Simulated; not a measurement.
**Molecular dynamics of H16SO10**

Input:

```yaml
crystal:
  lattice:
    - [7.418071, 0.0, 0.0]
    - [0.0, 7.418071, 0.0]
    - [0.0, 0.0, 7.418071]
  atoms:
    - { symbol: O, position: [0.62525627, 0.50690076, 0.69429407] }
    - { symbol: H, position: [0.7522564, 0.54680753, 0.69540194] }
    - { symbol: H, position: [0.55579835, 0.61884375, 0.66984615] }
    - { symbol: O, position: [0.42264617, 0.81230788, 0.63613785] }
    - { symbol: H, position: [0.37104057, 0.87031535, 0.52924944] }
    - { symbol: H, position: [0.34053769, 0.8365622, 0.73509192] }
    - { symbol: O, position: [0.26234595, 0.93846231, 0.97937691] }
    - { symbol: H, position: [0.34789768, 1.03130518, 0.93978657] }
    - { symbol: H, position: [0.14672878, 0.9949236, 0.96010957] }
    - { symbol: O, position: [0.82310017, 0.01210159, 0.42918421] }
    - { symbol: H, position: [0.95101219, 0.01835446, 0.40693814] }
    - { symbol: H, position: [0.7864825, -0.10743053, 0.38880567] }
    - { symbol: O, position: [0.48872391, 0.15972748, 0.79755849] }
    - { symbol: H, position: [0.54687781, 0.27756678, 0.77899328] }
    - { symbol: H, position: [0.54697257, 0.07346351, 0.71772219] }
    - { symbol: O, position: [0.72353808, 0.6662203, 0.27269113] }
    - { symbol: H, position: [0.67516809, 0.69112749, 0.1524367] }
    - { symbol: H, position: [0.6819427, 0.54458251, 0.3006034] }
    - { symbol: O, position: [0.28576214, 0.03035783, 0.35727382] }
    - { symbol: H, position: [0.37631129, 0.12562138, 0.36254885] }
    - { symbol: H, position: [0.28545358, -0.01039817, 0.23239181] }
    - { symbol: O, position: [0.58270284, 0.30269821, 0.37417358] }
    - { symbol: H, position: [0.67232744, 0.20588755, 0.37951615] }
    - { symbol: H, position: [0.58776314, 0.35870338, 0.49353496] }
    - { symbol: S, position: [0.1358818, 0.42769668, 0.8117954] }
    - { symbol: O, position: [0.02865286, 0.55755526, 0.71385151] }
    - { symbol: O, position: [0.04472474, 0.26596502, 0.8709111] }
basis:
  ecutwfc: 500.0
kpoints:
  mp_grid: { grid: [1, 1, 1] }
hamiltonian:
  xc: r2scan
scf:
  occupations: { method: fermi_dirac, width: 0.02 }
  lower_state_search: "off"
md:
  timestep: 0.5
  n_steps: 20
  ensemble: nvt_langevin
  temperature: 1500.0
  initial_velocities: maxwell_boltzmann
  seed: 713579
  friction: 0.02
```

Launched with:

```bash
$ dft run input.yaml --threads 1 --pin off --max-ram 3072MiB --backend cpu --events-out ev --progress --plain --runs-dir out
```

It starts from a partly relaxed structure (largest force component 0.87 eV/Å).

Output, in part (step lines):

```
md step     0: t =     0.00 fs  T =  1444.4 K  F+E_penalty+E_count = -6847.19959478 eV  E_kin = 5.041140 eV  (9 SCF iters)
md step     1: t =     0.50 fs  T =  1424.5 K  F+E_penalty+E_count = -6847.08761130 eV  E_kin = 4.971669 eV  (9 SCF iters)
md step     2: t =     1.00 fs  T =  1303.4 K  F+E_penalty+E_count = -6846.80847654 eV  E_kin = 4.548728 eV  (9 SCF iters)
md step     3: t =     1.50 fs  T =  1158.3 K  F+E_penalty+E_count = -6846.44775093 eV  E_kin = 4.042588 eV  (9 SCF iters)
md step     4: t =     2.00 fs  T =  1088.7 K  F+E_penalty+E_count = -6846.10545894 eV  E_kin = 3.799700 eV  (9 SCF iters)
md step     5: t =     2.50 fs  T =  1008.5 K  F+E_penalty+E_count = -6845.84023973 eV  E_kin = 3.519552 eV  (7 SCF iters)
md step     6: t =     3.00 fs  T =  1015.5 K  F+E_penalty+E_count = -6845.69593270 eV  E_kin = 3.544099 eV  (7 SCF iters)
md step     7: t =     3.50 fs  T =   990.8 K  F+E_penalty+E_count = -6845.62452808 eV  E_kin = 3.458076 eV  (7 SCF iters)
md step     8: t =     4.00 fs  T =   970.2 K  F+E_penalty+E_count = -6845.55040728 eV  E_kin = 3.386065 eV  (7 SCF iters)
md step     9: t =     4.50 fs  T =   945.7 K  F+E_penalty+E_count = -6845.46415391 eV  E_kin = 3.300449 eV  (7 SCF iters)
md step    10: t =     5.00 fs  T =   898.1 K  F+E_penalty+E_count = -6845.35706484 eV  E_kin = 3.134220 eV  (9 SCF iters)
md step    11: t =     5.50 fs  T =   817.9 K  F+E_penalty+E_count = -6845.20337716 eV  E_kin = 2.854520 eV  (7 SCF iters)
md step    12: t =     6.00 fs  T =   714.1 K  F+E_penalty+E_count = -6845.00116468 eV  E_kin = 2.492148 eV  (7 SCF iters)
md step    13: t =     6.50 fs  T =   670.1 K  F+E_penalty+E_count = -6844.81542368 eV  E_kin = 2.338583 eV  (7 SCF iters)
md step    14: t =     7.00 fs  T =   664.6 K  F+E_penalty+E_count = -6844.70050566 eV  E_kin = 2.319307 eV  (7 SCF iters)
md step    15: t =     7.50 fs  T =   681.0 K  F+E_penalty+E_count = -6844.69833064 eV  E_kin = 2.376694 eV  (7 SCF iters)
md step    16: t =     8.00 fs  T =   713.3 K  F+E_penalty+E_count = -6844.81391918 eV  E_kin = 2.489537 eV  (7 SCF iters)
md step    17: t =     8.50 fs  T =   762.3 K  F+E_penalty+E_count = -6845.02042136 eV  E_kin = 2.660434 eV  (7 SCF iters)
md step    18: t =     9.00 fs  T =   901.3 K  F+E_penalty+E_count = -6845.26672208 eV  E_kin = 3.145489 eV  (7 SCF iters)
md step    19: t =     9.50 fs  T =   987.7 K  F+E_penalty+E_count = -6845.44738504 eV  E_kin = 3.447219 eV  (7 SCF iters)
md step    20: t =    10.00 fs  T =   997.1 K  F+E_penalty+E_count = -6845.47933071 eV  E_kin = 3.480021 eV  (8 SCF iters)
```

The run went to its last step. The mean temperature of the second half is 47 % below the set value. A run of 0.01 ps of so small a system gives no equilibrium averages. Limits of this set-up: coarse k mesh.

Mean squared displacements from the first frame to the last, about the centre of mass: O 0.02 Å², H 0.09 Å², S 0.00 Å².

Last frame:

```xyz
27
Lattice="7.4181 0.0000 0.0000 0.0000 7.4181 0.0000 0.0000 0.0000 7.4181" Properties=species:S:1:pos:R:3
O 4.709 3.711 5.219
H 5.658 3.788 5.122
H 4.262 4.309 4.607
O 3.150 6.160 4.692
H 3.000 6.642 3.867
H 2.721 6.555 5.478
O 1.916 6.965 7.265
H 2.541 7.596 6.866
H 1.080 7.463 7.155
O 6.072 0.018 3.305
H 6.677 0.379 2.572
H 5.773 -0.855 2.966
O 3.592 1.155 5.876
H 3.985 2.071 5.778
H 4.173 0.654 5.350
O 5.443 4.747 1.894
H 4.675 5.033 1.351
H 5.051 3.964 2.321
O 2.059 0.370 2.600
H 2.895 0.686 2.951
H 2.307 -0.176 1.861
O 4.254 2.247 2.798
H 5.023 1.630 2.840
H 4.309 2.658 3.676
S 1.040 3.193 5.970
O 0.163 4.181 5.316
O 0.377 1.905 6.519
```

Time of the run: 14 min on 1 thread of Arm Neoverse V1, on a shared host, peak memory 1.4 GiB.
